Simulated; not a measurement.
Program: an electronic-structure code. Geometries: PBE0-D4/def2-TZVP. ΔE: electronic, gas phase. CCSD(T)/CBS adds triple-zeta CCSD(T) − MP2 to the extrapolated MP2 energy (def2 sets, frozen cores). Functionals use def2-TZVPP. HSE06 is defined as in plane-wave codes. def2 core potentials past Kr. For In outer-core shells are correlated without core-valence functions, which leaves a few kJ/mol of doubt a bond.

Reaction (redistribution): `[Cl][In]([Cl])[Cl]` + `N#C[SiH2]C#N` → `N#[C][In]([Cl])[Cl]` + `N#C[SiH2]Cl`

`[Cl][In]([Cl])[Cl]`:

Cartesian coordinates in Å:
```
Cl 0.414 1.973 1.093
In 0.000 0.000 -0.001
Cl 1.230 -1.869 0.502
Cl -1.644 -0.104 -1.595
```

`N#C[SiH2]C#N`:

Cartesian coordinates in Å:
```
N 2.123 1.260 1.068
C 1.254 0.584 0.731
Si -0.122 -0.524 0.222
C -1.040 0.335 -1.120
N -1.632 0.852 -1.961
H 0.442 -1.779 -0.309
H -1.025 -0.728 1.369
```

`N#[C][In]([Cl])[Cl]`:

```xyz
5

N     1.197   -1.026   -2.122
C     0.674   -0.581   -1.196
In   -0.271    0.232    0.481
Cl   -1.703    2.005    0.269
Cl    0.103   -0.631    2.567
```

`N#C[SiH2]Cl`:

Cartesian coordinates in Å:
```
N -0.030 -0.296 2.430
C 0.011 -0.139 1.290
Si 0.104 0.129 -0.533
Cl -1.479 -0.812 -1.399
H 1.368 -0.463 -1.009
H 0.026 1.581 -0.778
```

```tsv
level	ΔE (kJ/mol)
HSE06	20.4
CAM-B3LYP	20.7
HF/def2-SVP	29.6
MP2/def2-SVP	22.8
```

Task: What does CCSD(T)/CBS give? (An estimate is asked.)

Result: the program gave: +18.1 kJ/mol. The listed levels differ from it by 2.3, 2.6, 11.5, 4.7 kJ/mol.

Task: What do rigid-rotor, harmonic-oscillator terms from PBE0-D4/def2-TZVP frequencies (298.15 K, 1 bar) make of the CCSD(T)/CBS value? (Best estimate.)

Result: the program gave: ΔZPE = -0.8 kJ/mol, ΔH = +17.6 kJ/mol, ΔS = 17 J/(mol·K), ΔG = +12.5 kJ/mol.

Largest T1 diagnostic among the species: 0.014.

In def2-TZVPP, CCSD(T) changes the Hartree–Fock value by −9.0 kJ/mol (the triples alone add −0.6 kJ/mol) and MP2 changes it by −9.2 kJ/mol. Leaving LDA and LC-ωPBE aside and taking each functional with its dispersion term where it has one, the values, not all of them listed here, spread over 9.2 kJ/mol, from ωB97M-V to BLYP-D4. At CCSD(T), def2-SVP lies +4.5 kJ/mol from the extrapolated value and def2-TZVPP −4.6 kJ/mol.

CCSD(T)/CBS has its own doubt, a few kJ/mol and more with outer-core shells, so smaller differences from it don't rank the levels.

Wall-clock times of runs on species here (4 to 7 atoms): BLYP-D4/def2-TZVPP single point (4 runs), 1.1 to 3 s each; CCSD(T)/def2-SVP single point (4 runs), 1.3 to 6 s each; PBE0-D4/def2-TZVPP single point (4 runs), 1.9 to 4.3 s each; wB97M-V/def2-TZVPP single point (4 runs), 6 to 20 s each; PBE0-D4/def2-TZVP relaxation (4 runs), 9 to 25 s each; PBE0-D4/def2-TZVP vibrational analysis (4 runs), 45 s to 2.3 min each. They ran on 2 to 4 threads of Arm Neoverse V1 (where recorded). Some hosts were shared, so the times are rough. The program was a development build.
